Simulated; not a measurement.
Pu60+, configuration [Ar] 3d10 4s2 4p4.

All-electron calculation, scalar-relativistic Kohn-Sham, PBE, spin-unpolarised, spherical densities, point nucleus. Program: a radial shooting solver on a logarithmic mesh with Libxc functionals.

Energy parts (hartree):
part                       energy
total                 -26589.9854
kinetic                32148.3239
electron-nucleus      -62848.5563
Hartree                 4457.5781
exchange-correlation    -347.3310

Orbitals (lengths in bohr, moments of r in powers of bohr; r(90%) holds 90 % of the orbital's charge):
orbital  occ.  eigenvalue (hartree)      <r>  r(90%)      <r^2>
1s          2             -4630.148  0.01320  0.0245  0.0002455
2s          2             -978.4491  0.05534  0.0865   0.003649
2p          6             -828.9668  0.05190  0.0849   0.003303
3s          2             -340.1570   0.1409   0.207    0.02273
3p          6             -298.4419   0.1449   0.216    0.02432
3d         10             -265.0901   0.1312   0.202    0.02000
4s          2             -164.5014   0.2799   0.396    0.08817
4p          4             -148.9444   0.2930   0.418    0.09727

The highest occupied level is 4p at -4053.0 eV. The density falls to 0.001 e/bohr^3 at r = 0.76 bohr. Summed over all electrons, <r^2> = 0.9844 bohr^2, which gives a Langevin (diamagnetic) susceptibility term of -0.78 x 10^-6 cm^3/mol. For comparison, the ionisation energy in NIST's Atomic Spectra Database is 3993 eV (theoretical). In exact Kohn-Sham theory the highest level is minus the ionisation energy; the functional's error, spin-orbit coupling or QED terms that a run lacks, the filling of open shells and the uncertainty of a tabulated value can all part the two.

Beside tabulated values, note that spin-unpolarised runs miss the spin-polarisation part of the exchange energy of open shells, and scalar-relativistic runs lack spin-orbit coupling.

Cost: the run behind this took 0.13 s on one thread (processor not recorded).
